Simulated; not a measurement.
The numbers below are computed, except where a source is named.
Mt, configuration [Hg] 5f14 6p4 6d7 7s2 7p2 (a chosen configuration; the ground configuration is not known).

Code: a radial shooting solver on a logarithmic mesh with Libxc functionals. Model: scalar-relativistic Kohn-Sham, SCAN, spin-unpolarised, spherical densities, finite nucleus; meta-GGA in the generalised Kohn-Sham scheme; Fermi nuclear charge, rms radius 6.02 fm (estimated from 0.836 A^(1/3) + 0.57 fm).

Energy parts (eV):
total: -1186196.08
kinetic: 1534399.15
electron-nucleus: -3128143.85
Hartree: 425182.06
exchange-correlation: -17633.43

Orbitals (lengths in bohr, moments of r in powers of bohr; <r^-3> diverges for s and p1/2):
| orbital | occ. | eigenvalue (eV) | <r^-3> |
|---|---|---|---|
| 1s | 2 | -178657.2 | - |
| 2s | 2 | -35937.01 | - |
| 2p | 6 | -27521.70 | 101900 |
| 3s | 2 | -9581.149 | - |
| 3p | 6 | -7321.133 | 26520 |
| 3d | 10 | -5862.863 | 2418 |
| 4s | 2 | -2707.997 | - |
| 4p | 6 | -1974.683 | 7606 |
| 4d | 10 | -1416.811 | 652.3 |
| 4f | 14 | -888.2308 | 152.4 |
| 5s | 2 | -688.7227 | - |
| 5p | 6 | -448.1870 | 2102 |
| 5d | 10 | -247.5181 | 158.5 |
| 5f | 14 | -63.2237 | 25.66 |
| 6s | 2 | -124.0496 | - |
| 6p | 4 | -62.0494 | 391.2 |
| 6d | 7 | -13.9271 | 17.63 |
| 7s | 2 | -13.2712 | - |
| 7p | 2 | -3.2690 | 34.16 |

The highest occupied level is 7p at -3.269 eV. Summed over all electrons, <r^2> = 99.76 bohr^2, which gives a Langevin (diamagnetic) susceptibility term of -79 x 10^-6 cm^3/mol. The electron density at the nucleus is 3.073e+07 e/bohr^3 (large components only).

Run on one thread of a shared host, so times are rough (Arm Neoverse V2): 0.18 s of CPU time, 0.18 s wall, 12 iterations on 2440 mesh points.
